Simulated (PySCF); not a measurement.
Structure from NMR data

Molecular formula: C10H8. Simulated spectra:

1H NMR (400 MHz, computed): δ 8.29 (s, 1H), 7.72 (m, 1H), 7.58 (m, 1H), 7.32 (d, 1H), 6.86 (m, 1H), 6.31 (m, 1H), 5.67 (m, 1H), 2.79 (s, 1H).

13C{1H} NMR (computed): δ 144.2 (CH), 142.1 (C), 138.7 (CH), 135.7 (CH), 134.3 (CH), 134.0 (CH), 127.0 (C), 120.5 (CH2), 89.3 (C), 87.0 (CH).

[PySCF 2.14: PBE0/pcSseg-1 with gauge-including orbitals; geometry: GFN2-xTB; single conformer; no relativistic terms; isolated molecule]

δ = σ(ref) − σ, references computed at the same level: 1H and 13C vs TMS.

Which of these isomers gave the spectra?
A. C#Cc1cccc(C=C)c1
B. C#CC1=C[C@@H]2C=C[C@@H]3[C@H]1[C@H]23
C. C=C1C=Cc2ccccc21
D. C#CC#CC1=CCC=CC1

Answers

A. 

Rings plus π bonds: 7 (1 ring in the answer). 10 carbon signals for 10 carbons: no two carbons are equivalent. Carbon types of the structure: 3 × C, 6 × CH, 1 × CH2, which accounts for all hydrogens. δC 144.2: alkene CH; an sp2 carbon of a C=C bond. δC 138.7, 135.7, 134.3, 134.0: aromatic CH; the aromatic region. δC 120.5: terminal =CH2 carbon; an sp2 carbon of a C=C bond. δC 89.3: alkyne carbon; the triple bond shields along its axis, which puts it between sp3 and sp2 carbons. δC 87.0: terminal alkyne carbon; the triple bond shields along its axis, which puts it between sp3 and sp2 carbons.

The others: C=C1C=Cc2ccccc21 has carbons computed at 155.3, 149.1, 140.9, 140.9, 136.6, 133.7, 130.5, 126.0, 125.3, 122.5; C#CC#CC1=CCC=CC1 would give 6 signals for carbon-bound and other non-exchanging H, not 8; C#CC1=C[C@@H]2C=C[C@@H]3[C@H]1[C@H]23 has carbons computed at 144.9, 135.5, 128.2, 117.4, 86.0, 85.9, 56.9, 51.2, 49.7, 45.0, with a different DEPT pattern.

Shifts are as computed. Against solution values, carbons near 30 ppm lie about +3 ppm off and those near 130 ppm about +5 ppm. Of 1211 compounds with measured shifts, 218 miss one by over three times the rms of a fit or turn the order of signals round; such compounds aren't used in these exercises. Multiplicities follow the n + 1 count of equivalent neighbours, as no J values were calculated; m marks all less simple cases, F and P coupling included.

Cost: 4 timed runs behind this (PBE0/pcSseg-1 NMR shielding; inputs of 18 atoms) needed 18 to 61 s of wall time each, on one thread of AMD EPYC 9R45 or Arm Neoverse N1 (where recorded). Some hosts were shared with other jobs, which can slow a run.
